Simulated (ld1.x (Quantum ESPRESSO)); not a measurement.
# thorium (Th) TM: all-electron and pseudo phase curves

```json
{
 "Element": "Th",
 "Generator": "ld1.x (Quantum ESPRESSO) 7.5",
 "Type": "norm-conserving Troullier–Martins (Kleinman–Bylander form)",
 "Functional": "LDA (PZ)",
 "Relativity": "scalar-relativistic",
 "Frozen core": "[Xe] 4f14 5d10",
 "Valence charge": "12",
 "Reference configuration": "5f0 6s2 6p6 6d2 7s0.5 7p0 (charge +1.5)",
 "Partial waves": "6s (bound): rc 1.95 bohr; 6p (bound): rc 2.00 bohr; 5f (bound, empty): rc 1.70 bohr; 6d (bound): rc 2.35 bohr",
 "Local potential": "the d channel",
 "Core correction": "none"
}
```

Occupied shells without a wave of their own: 7s. They enter only through the test configuration that unscreens the potential.

The phase is arctan(r·u′/u) with u = r·R(r), unwrapped; energies in Ry, scanned from -6 to 5 Ry. A pole is an energy at which the radial function vanishes at the test radius. The pseudo phase is shifted by a multiple of π to meet the all-electron one at the reference energy, and phase errors are pseudo minus all-electron; the curves can meet again beyond the range given. Levels narrower than the energy grid can be missing from the lists of poles.

```csv
channel,radius (bohr),reference energy (Ry),"poles, all-electron","poles, pseudo",unbroken range about the reference energy with phases within 0.05 rad,phase error 1 Ry above the reference energy (rad)
s,2.54,-4.09,-3.73,"-3.74, 1.60",below -1.3,-0.003
p,2.54,-2.41,-1.53,-1.54,below 1.0,-0.002
d,2.54,-0.88,1.44,1.33,below 3.3,-0.005
f,2.54,-0.98,-0.63,-0.61,below 0.6,+0.023
```

The potential misses its own reference levels by up to 0.7 eV.

Phases in the d channel:

| E (Ry) | all-electron | pseudo |
| --- | --- | --- |
| -6.00 | 1.387 | 1.384 |
| -5.48 | 1.375 | 1.372 |
| -4.96 | 1.359 | 1.357 |
| -4.44 | 1.341 | 1.338 |
| -3.92 | 1.317 | 1.314 |
| -3.40 | 1.284 | 1.281 |
| -2.88 | 1.236 | 1.233 |
| -2.36 | 1.157 | 1.154 |
| -1.84 | 1.005 | 1.002 |
| -1.32 | 0.612 | 0.610 |
| -0.80 | -0.422 | -0.422 |
| -0.28 | -1.130 | -1.133 |
| 0.24 | -1.373 | -1.378 |
| 0.76 | -1.486 | -1.493 |
| 1.28 | -1.554 | -1.565 |
| 1.80 | -1.605 | -1.619 |
| 2.32 | -1.648 | -1.669 |
| 2.84 | -1.690 | -1.723 |
| 3.36 | -1.738 | -1.794 |
| 3.88 | -1.800 | -1.909 |
| 4.40 | -1.895 | -2.167 |
| 4.92 | -2.077 | -2.996 |

The run behind this needed 4.6 s on one thread (processor not recorded).
